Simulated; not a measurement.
Sg XV, configuration [Rn] 5f6. Calculated with a radial shooting solver on a logarithmic mesh with Libxc functionals: scalar-relativistic Kohn-Sham, PBE, spin-polarised, spherical densities, point nucleus; open shells are filled with parallel spins first (spin-orbit coupling, left out, can overturn this in heavy ions). Some entries of the table are withheld. Estimate them.

| orbital | occ. | eigenvalue (eV) | <r^2> (bohr^2) |
|---|---|---|---|
| 1s down | 1 | -166828.9 | 0.0001686 |
| 1s up | 1 | -166828.9 | 0.0001686 |
| 2s up | 1 | -33309.65 | 0.002473 |
| 2s down | 1 | -33309.59 | 0.002473 |
| 2p up | 3 | -25895.81 | 0.002456 |
| 2p down | 3 | -25895.74 | 0.002456 |
| 3s up | 1 | -9001.384 | 0.01599 |
| 3s down | 1 | -8999.785 | 0.01599 |
| 3p up | 3 | -7008.970 | 0.01854 |
| 3p down | 3 | -7007.206 | 0.01853 |
| 3d up | 5 | -5680.964 | 0.01569 |
| 3d down | 5 | -5679.547 | 0.01569 |
| 4s up | 1 | -2697.970 | 0.07178 |
| 4s down | 1 | -2696.964 | 0.07179 |
| 4p up | 3 | -2052.049 | 0.08856 |
| 4p down | 3 | -2051.233 | 0.08853 |
| 4d up | 5 | -1545.774 | 0.09541 |
| 4d down | 5 | -1544.830 | 0.09533 |
| 4f up | 7 | -1055.596 | 0.08762 |
| 4f down | 7 | -1054.069 | 0.08753 |
| 5s up | 1 | -873.1971 | 0.2803 |
| 5s down | 1 | -868.6622 | 0.2792 |
| 5p up | 3 | -659.1396 | 0.3641 |
| 5p down | 3 | -653.5706 | 0.3631 |
| 5d up | 5 | (1) | 0.4587 |
| 5d down | 5 | (2) | 0.4588 |
| 6s up | 1 | -340.7422 | 1.033 |
| 6s down | 1 | -336.7580 | 1.045 |
| 5f up | 6 | (3) | 0.6246 |
| 5f down | 0 | (4) | 0.6312 |
| 6p up | 3 | (5) | 1.388 |
| 6p down | 3 | (6) | 1.407 |

Answer. 
(1) 5d up eigenvalue (eV): -475.1352
(2) 5d down eigenvalue (eV): -469.1841
(3) 5f up eigenvalue (eV): -300.1772
(4) 5f down eigenvalue (eV): -294.4243
(5) 6p up eigenvalue (eV): -271.2319
(6) 6p down eigenvalue (eV): -268.5182

Run time: the run behind this took 0.34 s of wall time on one thread (processor not recorded).
